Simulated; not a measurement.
Results of a calculation; reference values are marked as such.
All-electron atom: Pb2+ in [Hg].

Level of theory: Dirac Kohn-Sham, LDA (Slater exchange, Perdew-Wang correlation), spin-unpolarised, spherical densities, point nucleus (a radial shooting solver on a logarithmic mesh with Libxc functionals).

Energy parts (hartree):
| part | energy |
|---|---|
| total | -20916.5158 |
| kinetic | 24350.1933 |
| electron-nucleus | -52910.5482 |
| Hartree | 8022.2288 |
| exchange-correlation | -378.3897 |

Orbitals (lengths in bohr, moments of r in powers of bohr; <r^-3> diverges for s and p1/2; r(90%) holds 90 % of the orbital's charge):
[
 {"orbital": "1s1/2", "occ.": "2", "eigenvalue (hartree)": "-3231.354", "<r^4>": "3.540e-07", "<r^-3>": "-", "r(90%)": "0.0294", "<1/r>": "101.4"},
 {"orbital": "2s1/2", "occ.": "2", "eigenvalue (hartree)": "-578.0196", "<r^4>": "0.00005074", "<r^-3>": "-", "r(90%)": "0.105", "<1/r>": "25.06"},
 {"orbital": "2p1/2", "occ.": "2", "eigenvalue (hartree)": "-555.2189", "<r^4>": "0.00002990", "<r^-3>": "-", "r(90%)": "0.0918", "<1/r>": "25.00"},
 {"orbital": "2p3/2", "occ.": "4", "eigenvalue (hartree)": "-474.8242", "<r^4>": "0.00004824", "<r^-3>": "23370", "r(90%)": "0.104", "<1/r>": "19.96"},
 {"orbital": "3s1/2", "occ.": "2", "eigenvalue (hartree)": "-139.1957", "<r^4>": "0.001834", "<r^-3>": "-", "r(90%)": "0.256", "<1/r>": "9.185"},
 {"orbital": "3p1/2", "occ.": "2", "eigenvalue (hartree)": "-128.8949", "<r^4>": "0.001588", "<r^-3>": "-", "r(90%)": "0.248", "<1/r>": "9.096"},
 {"orbital": "3p3/2", "occ.": "4", "eigenvalue (hartree)": "-110.9609", "<r^4>": "0.002257", "<r^-3>": "5516", "r(90%)": "0.271", "<1/r>": "7.776"},
 {"orbital": "3d3/2", "occ.": "4", "eigenvalue (hartree)": "-93.99114", "<r^4>": "0.001478", "<r^-3>": "968.9", "r(90%)": "0.244", "<1/r>": "7.679"},
 {"orbital": "3d5/2", "occ.": "6", "eigenvalue (hartree)": "-90.17256", "<r^4>": "0.001642", "<r^-3>": "790.9", "r(90%)": "0.251", "<1/r>": "7.385"},
 {"orbital": "4s1/2", "occ.": "2", "eigenvalue (hartree)": "-31.96526", "<r^4>": "0.04022", "<r^-3>": "-", "r(90%)": "0.551", "<1/r>": "3.904"},
 {"orbital": "4p1/2", "occ.": "2", "eigenvalue (hartree)": "-27.51019", "<r^4>": "0.04239", "<r^-3>": "-", "r(90%)": "0.560", "<1/r>": "3.794"},
 {"orbital": "4p3/2", "occ.": "4", "eigenvalue (hartree)": "-23.11071", "<r^4>": "0.05945", "<r^-3>": "1358", "r(90%)": "0.609", "<1/r>": "3.334"},
 {"orbital": "4d3/2", "occ.": "4", "eigenvalue (hartree)": "-15.84493", "<r^4>": "0.06855", "<r^-3>": "216.5", "r(90%)": "0.633", "<1/r>": "3.139"},
 {"orbital": "4d5/2", "occ.": "6", "eigenvalue (hartree)": "-15.02392", "<r^4>": "0.07578", "<r^-3>": "172.5", "r(90%)": "0.649", "<1/r>": "3.035"},
 {"orbital": "4f5/2", "occ.": "6", "eigenvalue (hartree)": "-5.60685", "<r^4>": "0.1160", "<r^-3>": "37.91", "r(90%)": "0.716", "<1/r>": "2.696"},
 {"orbital": "4f7/2", "occ.": "8", "eigenvalue (hartree)": "-5.42179", "<r^4>": "0.1227", "<r^-3>": "35.91", "r(90%)": "0.726", "<1/r>": "2.656"},
 {"orbital": "5s1/2", "occ.": "2", "eigenvalue (hartree)": "-5.91391", "<r^4>": "0.9600", "<r^-3>": "-", "r(90%)": "1.22", "<1/r>": "1.625"},
 {"orbital": "5p1/2", "occ.": "2", "eigenvalue (hartree)": "-4.38811", "<r^4>": "1.303", "<r^-3>": "-", "r(90%)": "1.31", "<1/r>": "1.501"},
 {"orbital": "5p3/2", "occ.": "4", "eigenvalue (hartree)": "-3.55787", "<r^4>": "1.936", "<r^-3>": "252.1", "r(90%)": "1.45", "<1/r>": "1.331"},
 {"orbital": "5d3/2", "occ.": "4", "eigenvalue (hartree)": "-1.45696", "<r^4>": "5.884", "<r^-3>": "26.26", "r(90%)": "1.92", "<1/r>": "1.039"},
 {"orbital": "5d5/2", "occ.": "6", "eigenvalue (hartree)": "-1.36020", "<r^4>": "6.841", "<r^-3>": "20.29", "r(90%)": "1.99", "<1/r>": "0.9986"},
 {"orbital": "6s1/2", "occ.": "2", "eigenvalue (hartree)": "-1.02383", "<r^4>": "41.17", "<r^-3>": "-", "r(90%)": "3.13", "<1/r>": "0.5913"},
 {"orbital": "6p1/2", "occ.": "0", "eigenvalue (hartree)": "-0.70647", "<r^4>": "82.27", "<r^-3>": "-", "r(90%)": "3.73", "<1/r>": "0.4951"},
 {"orbital": "6p3/2", "occ.": "0", "eigenvalue (hartree)": "-0.62045", "<r^4>": "119.6", "<r^-3>": "26.15", "r(90%)": "4.09", "<1/r>": "0.4452"},
 {"orbital": "7s1/2", "occ.": "0", "eigenvalue (hartree)": "-0.32993", "<r^4>": "1062", "<r^-3>": "-", "r(90%)": "7.03", "<1/r>": "0.2589"}
]

The highest occupied level is 6s1/2 at -27.860 eV. For comparison, the ionisation energy in NIST's Atomic Spectra Database is 31.937 eV (measured). In exact Kohn-Sham theory the highest level is minus the ionisation energy, but local and semilocal functionals leave it too shallow, through self-interaction and a potential that decays too fast; potentials with the right tail come closer. Summed over all electrons, <r^2> = 45.81 bohr^2, which gives a Langevin (diamagnetic) susceptibility term of -36.3 x 10^-6 cm^3/mol.

Timing: the run behind this took 0.14 s on one thread (processor not recorded).
